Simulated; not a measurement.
Reactions of CH$_{9}$BGeSi, SMILES `[BH2][GeH2][SiH2]C`.

Gas-phase electronic energies from the program, PBE0-D4/def2-TZVP geometries. CCSD(T)/CBS is the MP2 limit (def2-TZVPP, def2-QZVPP) plus CCSD(T) − MP2 in def2-TZVPP, frozen cores. This one scheme is used for every species. Functionals use def2-TZVPP. B3LYP here is the variant with VWN-RPA as its local correlation; programs differ in this. For Br, Ge outer-core shells are correlated without core-valence functions, which leaves a few kJ/mol of doubt a bond. Scalar relativity is left out up to krypton. Each species was taken in one conformer, which may not be the lowest.

```csv
reaction,B3LYP-D4 (kJ/mol),CCSD/CBS(def2) (kJ/mol),ωB97M-V (kJ/mol),CCSD(T)/CBS(def2) (kJ/mol)
`[BH2][GeH2][SiH2]C` + H₂S → `C[SiH2][GeH2][SH]` + BH₃,-50,-45,-49,-44
`[BH2][GeH2][SiH2]C` → `B[CH]([SiH3])[GeH3]`,-5,-10,-15,-11
`[BH2][GeH2][SiH2]C` + HCl → `[BH2][GeH2][Cl]` + `C[SiH3]`,-52,-51,-55,-47
`[BH2][GeH2][SiH2]C` → `[BH2][GeH]([CH3])[SiH3]`,15,14,16,14
`[BH2][GeH2][SiH2]C` + PH₃ → `[BH2][GeH2][PH2]` + `C[SiH3]`,-3,-2,-3,-2
`[BH2][GeH2][SiH2]C` + SiH₄ → `[BH2][GeH2][SiH2][SiH3]` + CH₄,-18,-15,-11,-16
`[BH2][GeH2][SiH2]C` + HBr → `[BH2][GeH2][Br]` + `C[SiH3]`,-62,-62,-64,-58
`[BH2][GeH2][SiH2]C` + H–F → `C[SiH2][GeH2][F]` + BH₃,-58,-47,-57,-43
`[BH2][GeH2][SiH2]C` + `[OH][GeH2][F]` → `B[O][GeH2][F]` + `C[SiH2][GeH3]`,-149,-142,-149,-141
`[BH2][GeH2][SiH2]C` + H₂ → `C[SiH2][GeH3]` + BH₃,-21,-22,-23,-16
```

Largest T1 diagnostic: 0.013, for `[BH2][GeH2][SiH2][SiH3]`.

Wall times of runs on species here (2 to 13 atoms): PBE0-D4/def2-TZVPP single point (22 runs), 0.05 to 5.5 s each on 2 to 4 threads; CCSD(T)/def2-TZVPP single point (22 runs), 0.1 s to 5.3 min each on 2 to 4 threads, plus one NVIDIA H100 GPU for one of the runs. They ran on various AMD EPYC, Arm Neoverse and Intel Xeon processors (where recorded). Some hosts and some GPUs were shared, and the program was a development build.
